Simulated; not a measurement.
[Re(1,7-C2B9H11)(CO)3]- (C5H11B9O3Re⁻), relaxed as a singlet with RKS PBE-D4/def2-SVP, starting from the GFN2-xTB geometry. Force threshold 0.03 eV/Å.

In the def2 sets Re takes a core potential; there is no spin–orbit coupling.

Start:

Cartesian coordinates in Å:
```
B -2.3568 -0.3295 -0.6896
B -1.8931 0.0472 0.9877
B -1.7146 1.2749 -0.2671
B -0.9730 -1.2533 -1.3927
B -0.3808 1.0132 0.9137
B -1.1862 0.4699 -1.7408
B 0.2461 -1.4523 -0.1133
B 0.4512 -0.1754 -1.3902
B -1.4944 -1.5123 0.2884
C -0.0687 1.2484 -0.7052
C -0.3375 -0.6349 1.2116
C 3.1092 1.5628 -0.0813
C 3.0629 -1.2150 0.1699
C 2.3284 0.7488 2.3649
O 3.8323 2.3747 -0.4971
O 3.7910 -2.0958 -0.0302
O 2.6470 0.9908 3.4552
Re 1.8562 0.2438 0.5537
H 0.3142 2.2075 -1.0604
H -0.1849 -1.0122 2.2270
H -3.4859 -0.4948 -1.0160
H -2.5975 0.1418 1.9379
H -2.2826 2.3159 -0.2853
H -1.1122 -2.0870 -2.2275
H -0.2609 1.8497 1.7510
H -1.3872 0.9519 -2.8056
H 0.8066 -2.4972 0.0120
H 1.1972 -0.1640 -2.3184
H -1.9260 -2.5176 0.7475
```

```tsv
step	energy (eV)	largest force component (eV/Å)	SCF passes
1	-19700.2577	2.214	29
2	-19700.6581	1.008	28
3	-19700.7123	0.211	23
4	-19700.7296	0.114	23
5	-19700.7497	0.091	27
6	-19700.7718	0.290	28
7	-19700.7877	0.446	28
8	-19700.7998	0.509	29
9	-19700.8121	0.453	22
10	-19700.8221	0.431	28
11	-19700.8264	0.323	22
12	-19700.8283	0.094	23
13	-19700.8289	0.031	23
14	-19700.8289	0.011	24
```

Force components are those of the run's own axes.

End:

```tsv
atom	x (Å)	y (Å)	z (Å)
B1	-2.326	-0.299	-0.685
B2	-1.856	-0.156	1.029
B3	-1.722	1.250	-0.042
B4	-0.971	-1.085	-1.547
B5	-0.407	0.877	1.100
B6	-1.180	0.676	-1.632
B7	0.322	-1.437	-0.358
B8	0.459	-0.010	-1.444
B9	-1.398	-1.597	0.098
C10	-0.084	1.327	-0.502
C11	-0.289	-0.815	1.128
C12	3.168	0.945	-0.581
C13	2.962	-1.182	1.050
C14	2.353	1.297	1.991
O15	3.977	1.409	-1.296
O16	3.638	-2.083	1.383
O17	2.639	1.973	2.908
Re18	1.766	0.212	0.500
H19	0.243	2.348	-0.740
H20	-0.111	-1.346	2.073
H21	-3.488	-0.435	-1.010
H22	-2.600	-0.222	1.983
H23	-2.362	2.271	0.084
H24	-1.156	-1.800	-2.510
H25	-0.327	1.603	2.064
H26	-1.453	1.312	-2.627
H27	0.891	-2.508	-0.403
H28	1.146	0.155	-2.430
H29	-1.836	-2.682	0.414
```

By distances, no bond broke or formed. The bond that changes most is C10–Re18, from 2.51 to 2.38 Å (atoms count from 1).

No frequencies were taken in this run, so the end may be a saddle point.

Hardware: 2 threads of AMD EPYC 7R13 on a shared host and a share (18 GiB) of an NVIDIA H100 80GB HBM3. Wall time 58 s, peak host memory 1 GiB.
